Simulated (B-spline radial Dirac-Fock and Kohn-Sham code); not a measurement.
Magnetic form factor of the 3d shell of Fr⁶⁸⁺

System: francium as Fr⁶⁸⁺, configuration [Ar] 3d1.

Model: Dirac-Fock densities. Program: a B-spline atomic structure program. ⟨j_K⟩ is the integral of the 3d radial density with the spherical Bessel function j_K(4πsr), s = sin θ/λ.

```
s (Å⁻¹)    ⟨j0⟩    ⟨j2⟩    ⟨j4⟩
      0  1.0000  0.0000  0.0000
   0.05  0.9996  0.0002  0.0000
    0.1  0.9984  0.0006  0.0000
   0.15  0.9965  0.0014  0.0000
    0.2  0.9938  0.0025  0.0000
   0.25  0.9903  0.0039  0.0000
    0.3  0.9860  0.0056  0.0000
   0.35  0.9811  0.0075  0.0000
    0.4  0.9753  0.0098  0.0000
   0.45  0.9689  0.0124  0.0001
    0.5  0.9617  0.0152  0.0001
    0.6  0.9453  0.0216  0.0002
    0.7  0.9263  0.0290  0.0004
    0.8  0.9049  0.0372  0.0006
    0.9  0.8811  0.0463  0.0009
      1  0.8553  0.0560  0.0014
    1.1  0.8277  0.0662  0.0020
    1.2  0.7984  0.0768  0.0028
    1.4  0.7359  0.0988  0.0048
    1.6  0.6697  0.1211  0.0078
```

Radial moments of the shell: ⟨r²⟩ = 0.02119, ⟨r⁴⟩ = 0.0007455, ⟨r⁶⟩ = 3.929e-05 in powers of bohr.

Values without a named source are computed, but for edge energies of neutral atoms, which are taken from tables.
